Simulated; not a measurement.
Reactions of BFH$_{4}$SeSi (`B[SiH](F)[SeH]`).

Computed with an electronic-structure code on PBE0-D4/def2-TZVP structures; ΔE is electronic, products minus reactants. CBS: MP2 limit from def2 TZ/QZ plus the TZ coupled-cluster correction, frozen cores. This one scheme is used for every species. Functionals use def2-TZVPP. Elements past krypton have def2 core potentials. For Ga, Ge, Se, Te outer-core shells are correlated without core-valence functions, which leaves a few kJ/mol of doubt a bond. Scalar relativity is left out up to krypton. One conformer a species, not always the lowest. Close contacts that the SMILES don't draw, and that count in the energies: Se···B 2.25 Å in `B[SiH](F)[SeH]`.

```json
{"reaction": "`B[SiH](F)[SeH]` + `C=C(F)[SiH3]` → `C=C(F)[SiH2][SeH]` + `B[SiH2]F`", "CCSD/CBS(def2) (eV)": "0.12", "ωB97X-V (eV)": "0.19", "CCSD(T)/CBS(def2) (eV)": "0.22"}
{"reaction": "`B[SiH](F)[SeH]` + HCl → `B[SiH](F)Cl` + H₂Se", "CCSD/CBS(def2) (eV)": "-0.32", "ωB97X-V (eV)": "-0.29", "CCSD(T)/CBS(def2) (eV)": "-0.21"}
{"reaction": "`B[SiH](F)[SeH]` + `C[O][Al]([Cl])[Cl]` → `B[O][Al]([Cl])[Cl]` + `C[SiH](F)[SeH]`", "CCSD/CBS(def2) (eV)": "-2.77", "ωB97X-V (eV)": "-2.62", "CCSD(T)/CBS(def2) (eV)": "-2.68"}
{"reaction": "`B[SiH](F)[SeH]` + `FC([SiH3])S` → `BSC(F)[SiH3]` + `F[SiH2][SeH]`", "CCSD/CBS(def2) (eV)": "-1.14", "ωB97X-V (eV)": "-1.06", "CCSD(T)/CBS(def2) (eV)": "-1.08"}
{"reaction": "`B[SiH](F)[SeH]` + `C[CH2][GaH][CH3]` → `C[SiH](F)[SeH]` + `B[CH2][GaH][CH3]`", "CCSD/CBS(def2) (eV)": "-1.28", "ωB97X-V (eV)": "-1.19", "CCSD(T)/CBS(def2) (eV)": "-1.21"}
{"reaction": "`B[SiH](F)[SeH]` + `[SiH3][TeH]` → `[SeH][SiH2][TeH]` + `B[SiH2]F`", "CCSD/CBS(def2) (eV)": "0.11", "ωB97X-V (eV)": "0.20", "CCSD(T)/CBS(def2) (eV)": "0.21"}
{"reaction": "`B[SiH](F)[SeH]` + `FBF` → `FB(F)[SeH]` + `B[SiH2]F`", "CCSD/CBS(def2) (eV)": "0.28", "ωB97X-V (eV)": "0.31", "CCSD(T)/CBS(def2) (eV)": "0.38"}
{"reaction": "`B[SiH](F)[SeH]` + `B[CH2][GeH3]` → `B[CH2][GeH2][SeH]` + `B[SiH2]F`", "CCSD/CBS(def2) (eV)": "0.15", "ωB97X-V (eV)": "0.22", "CCSD(T)/CBS(def2) (eV)": "0.26"}
{"reaction": "`B[SiH](F)[SeH]` + `CO[SiH](F)OC` → `CO[SiH](F)[SeH]` + `B[SiH](F)OC`", "CCSD/CBS(def2) (eV)": "0.24", "ωB97X-V (eV)": "0.30", "CCSD(T)/CBS(def2) (eV)": "0.33"}
{"reaction": "`B[SiH](F)[SeH]` + `OC(O)O` → `BOC(O)O` + `F[SiH2][SeH]`", "CCSD/CBS(def2) (eV)": "-1.60", "ωB97X-V (eV)": "-1.53", "CCSD(T)/CBS(def2) (eV)": "-1.52"}
```

Largest T1 diagnostic: 0.014, for `BSC(F)[SiH3]`.

Wall-clock times of runs on species here (2 to 13 atoms): PBE0-D4/def2-TZVPP single point (26 runs), 0.2 to 4.6 s each on 2 to 4 threads, plus one NVIDIA H100 GPU for one of the runs; wB97X-V/def2-TZVPP single point (26 runs), 0.6 to 12 s each on 2 to 4 threads, plus one NVIDIA H100 GPU for one of the runs; CCSD(T)/def2-TZVPP single point (26 runs), 0.25 s to 4.7 min each on 2 to 4 threads, plus one NVIDIA H100 GPU for one of the runs; PBE0-D4/def2-TZVP vibrational analysis (21 runs), 1.5 s to 3.4 min each on 2 to 4 threads. They ran on various AMD EPYC, Arm Neoverse and Intel Xeon processors (where recorded). Some hosts and some GPUs were shared, so the times are rough. The program was a development build.
